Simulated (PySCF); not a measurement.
Isomers of C7H8O.

All values: CAM-B3LYP/def2-SVPD (PySCF) at GFN2-xTB geometries, gas phase, one conformer each. Core orbitals are frozen in the response; Δα² is half the sum of the squared differences of the principal polarisabilities.

(1) Rank by mean static polarisability, highest first.
A. `[O:1]=[CH:2][C@@:3]12[CH:4]=[CH:5][CH2:6][C@@H:7]1[CH2:8]2` with O1–C2–C3–C4 -178°
B. `[OH:1][CH2:2][C@@:3]12[CH:4]=[CH:5][C@H:6]3[C@@H:7]1[C@@H:8]23` with H–O1–C2–C3 -51°, O1–C2–C3–C4 -58°
C. `[CH2:1]=[CH:2][CH2:3][c:4]1[cH:5][cH:6][o:7][cH:8]1` with C1–C2–C3–C4 121°, C2–C3–C4–C5 -76°
D. `[CH3:1][CH2:2]/[CH:3]=[CH:4]\[C:5]#[C:6][CH:7]=[O:8]` with C1–C2–C3–C4 -118°
E. `[CH2:1]=[C:2]([CH3:3])[c:4]1[cH:5][cH:6][o:7][cH:8]1` with C1–C2–C4–C5 0°

(2) Rank by dipole moment, lowest first.
A. `[CH3:1][CH2:2]/[CH:3]=[CH:4]\[C:5]#[C:6][CH:7]=[O:8]` with C1–C2–C3–C4 -118°
B. `[O:1]=[CH:2][C@@:3]12[CH:4]=[CH:5][CH2:6][C@@H:7]1[CH2:8]2` with O1–C2–C3–C4 -178°
C. `[CH2:1]=[C:2]([CH3:3])[c:4]1[cH:5][cH:6][o:7][cH:8]1` with C1–C2–C4–C5 0°
D. `[CH3:1]/[CH:2]=[CH:3]\[c:4]1[cH:5][cH:6][o:7][cH:8]1` with C2–C3–C4–C5 179°
E. `[CH3:1][O:2][c:3]1[cH:4][cH:5][cH:6][cH:7][cH:8]1` with C1–O2–C3–C4 180°
F. `[cH:1]1[cH:2][c:3]([CH:4]2[CH2:5][CH2:6]2)[cH:7][o:8]1` with C2–C3–C4–C5 36°

(3) Rank by HOMO energy, lowest first.
A. `[cH:1]1[cH:2][c:3]([CH:4]2[CH2:5][CH2:6]2)[cH:7][o:8]1` with C2–C3–C4–C5 36°
B. `[CH3:1][CH2:2]/[CH:3]=[CH:4]\[C:5]#[C:6][CH:7]=[O:8]` with C1–C2–C3–C4 -118°
C. `[OH:1][CH2:2][C@@:3]12[CH:4]=[CH:5][C@H:6]3[C@@H:7]1[C@@H:8]23` with H–O1–C2–C3 -51°, O1–C2–C3–C4 -58°
D. `[O:1]=[CH:2][C@@:3]12[CH:4]=[CH:5][CH2:6][C@@H:7]1[CH2:8]2` with O1–C2–C3–C4 -178°

Results:

(1) D (14.22 Å³), E (12.47 Å³), C (12.19 Å³), A (11.47 Å³), B (11.13 Å³).

(2) C (0.38 D), D (0.56 D), F (1.08 D), E (1.29 D), B (3.20 D), A (5.01 D).

(3) B (-8.64 eV), D (-8.34 eV), C (-7.76 eV), A (-7.61 eV).

All values together:

```
                          SMILES  μ (D)  HOMO (eV)  LUMO (eV)  α (Å³)  Δα (Å³)
                  c1cc(C2CC2)co1   1.08      -7.61       1.42   11.69     4.79
                      COc1ccccc1   1.29      -7.68       0.87   12.51     7.33
                     C=CCc1ccoc1   0.69      -7.87       1.06   12.19     5.47
                   C/C=C\c1ccoc1   0.56      -7.50       0.58   12.56     8.13
         O=C[C@@]12C=CC[C@@H]1C2   3.20      -8.34       0.24   11.47     3.95
                   C=C(C)c1ccoc1   0.38      -7.64       0.60   12.47     7.17
                   CC/C=C\C#CC=O   5.01      -8.64      -1.27   14.22    12.20
OC[C@@]12C=C[C@H]3[C@@H]1[C@H]32   2.30      -7.76       1.17   11.13     2.72
```

Conformers: `[cH:1]1[cH:2][c:3]([CH:4]2[CH2:5][CH2:6]2)[cH:7][o:8]1` with C2–C3–C4–C5 36°; `[CH3:1][O:2][c:3]1[cH:4][cH:5][cH:6][cH:7][cH:8]1` with C1–O2–C3–C4 180°; `[CH2:1]=[CH:2][CH2:3][c:4]1[cH:5][cH:6][o:7][cH:8]1` with C1–C2–C3–C4 121°, C2–C3–C4–C5 -76°; `[CH3:1]/[CH:2]=[CH:3]\[c:4]1[cH:5][cH:6][o:7][cH:8]1` with C2–C3–C4–C5 179°; `[O:1]=[CH:2][C@@:3]12[CH:4]=[CH:5][CH2:6][C@@H:7]1[CH2:8]2` with O1–C2–C3–C4 -178°; `[CH2:1]=[C:2]([CH3:3])[c:4]1[cH:5][cH:6][o:7][cH:8]1` with C1–C2–C4–C5 0°; `[CH3:1][CH2:2]/[CH:3]=[CH:4]\[C:5]#[C:6][CH:7]=[O:8]` with C1–C2–C3–C4 -118°; `[OH:1][CH2:2][C@@:3]12[CH:4]=[CH:5][C@H:6]3[C@@H:7]1[C@@H:8]23` with H–O1–C2–C3 -51°, O1–C2–C3–C4 -58°.

Time and hardware: 8 timed runs behind this (TDDFT CAM-B3LYP/def2-SVPD; inputs of 16 atoms) needed 49 s to 1.7 min of wall time each (median 70 s), on one thread of Arm Neoverse N1 or Intel Xeon at 2.7 GHz (where recorded). Some hosts were shared with other jobs.
